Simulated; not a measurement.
Species: the nickel ion Ni+. Configuration: [Ar] 3d8.5 4s0.5 (fractional occupations, a model configuration).

Method: non-relativistic Kohn-Sham, r2SCAN, spin-polarised, spherical densities, point nucleus; open shells are filled with parallel spins first; meta-GGA in the generalised Kohn-Sham scheme; computed with a radial shooting solver on a logarithmic mesh with Libxc functionals.

Energy parts (Ry):
total: -3015.89384
kinetic: 3013.68005
electron-nucleus: -7186.89112
Hartree: 1283.09750
exchange-correlation: -125.78027

Orbitals (lengths in bohr, moments of r in powers of bohr):
orbital  occ.  eigenvalue (Ry)      <r>   <1/r>
1s up       1        -599.2981  0.05484   27.51
1s down     1        -599.2971  0.05484   27.51
2s up       1        -71.90956   0.2479   5.965
2s down     1        -71.83117   0.2478   5.969
2p up       3        -62.69564   0.2166   5.908
2p down     3        -62.63682   0.2164   5.912
3s up       1         -8.71082   0.7510   1.881
3s down     1         -8.55501   0.7524   1.876
3p up       3         -5.86451   0.7860   1.748
3p down     3         -5.70873   0.7880   1.743
3d up       5         -1.20948    1.010   1.353
3d down   3.5         -1.05904    1.028   1.338
4s up     0.5         -0.91068    2.622  0.4917
4s down     0         -0.79992    2.697  0.4784
4p up       0         -0.50760    3.296  0.3850
4p down     0         -0.43572    3.573  0.3555

The highest occupied level is 4s up at -12.390 eV. Summed over all electrons, <r^2> = 21.99 bohr^2, which gives a Langevin (diamagnetic) susceptibility term of -17.4 x 10^-6 cm^3/mol. The electron density at the nucleus is 1.494e+04 e/bohr^3. The density falls to 0.001 e/bohr^3 at r = 3.57 bohr. Spin moment in Bohr magnetons: 2. The spin density at the nucleus is 3.026 e/bohr^3 (1s 0.049, 2s -0.848, 3s 0.634, 4s 3.191), a Fermi contact field of 159 T.

Run time: the run behind this took 0.24 s on one thread of Arm Neoverse N1. The host was shared with other jobs, which can slow a run.
